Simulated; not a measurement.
`Cl[CH2][ZnH]` + `BS` → `B[S][ZnH]` + `CCl` at 400 K and 1 bar (ligand exchange at a Zn–C bond).

Calculated with an electronic-structure code (gas phase, PBE0-D4/def2-TZVP geometries, no zero-point term in ΔE). CCSD(T)/CBS is the MP2 limit (def2-TZVPP, def2-QZVPP) plus CCSD(T) − MP2 in def2-TZVPP, frozen cores. This one scheme is used for every species. Scalar relativity is left out up to krypton.

| species | CCSD(T)/CBS energy (Eh) | H − E (kJ/mol) | S (J/(mol·K)) |
| --- | --- | --- | --- |
| `Cl[CH2][ZnH]` | -2277.98947 | 110.2 | 321.6 |
| `BS` | -424.38198 | 95.9 | 260.4 |
| `B[S][ZnH]` | -2202.78318 | 99.3 | 329.5 |
| `CCl` | -499.63220 | 114.2 | 247.0 |

H − E and S are ideal-gas, rigid-rotor, harmonic terms from PBE0-D4/def2-TZVP. 1 Eh = 2625.50 kJ/mol, R = 8.31446 J/(mol·K).

Question: By hand: ΔE, ΔH, ΔS and ΔG.

Answer: ΔE = (-2202.78318) + (-499.63220) − (-2277.98947) − (-424.38198) = -0.04393 Eh = -115.3 kJ/mol. Δ(H − E) = 99.3 + 114.2 − 110.2 − 95.9 = 7.4, so ΔH = -107.9 kJ/mol. ΔS = 329.5 + 247.0 − 321.6 − 260.4 = -5.5 J/(mol·K). ΔG = -107.9 − 400 × (-5.5)/1000 = -105.7 kJ/mol.

Question: By hand: the equilibrium constant, and the temperature at which ΔG would vanish if ΔH and ΔS stayed fixed.

Answer: log₁₀ K = −ΔG/(RT ln 10) = 13.8. ΔG = 0 at ΔH/ΔS = 19618 K, far beyond where these terms or the molecules hold.

The number of gas molecules stays the same, so ΔS is small and ΔH decides. A doubt of 5 kJ/mol in ΔE shifts log₁₀ K by 0.7 here. These are equilibria of isolated gas molecules and say nothing of rates. Largest T1 diagnostic: 0.017 (customary marks: 0.02 for closed shells, 0.045 for open ones).

Wall times of runs on species here (5 to 6 atoms): PBE0-D4/def2-TZVPP single point (4 runs), 0.55 to 2.5 s each; CCSD(T)/def2-TZVPP single point (2 runs), 1.5 to 3 s each; PBE0-D4/def2-TZVP relaxation (4 runs), 4.1 to 28 s each; CCSD(T)/def2-QZVPP single point (2 runs), 12 to 28 s each; PBE0-D4/def2-TZVP vibrational analysis (4 runs), 8 to 59 s each. They ran on 2 threads of AMD EPYC 7R13 or Arm Neoverse V2 (where recorded). Some hosts were shared, so the times are rough. The program was a development build.
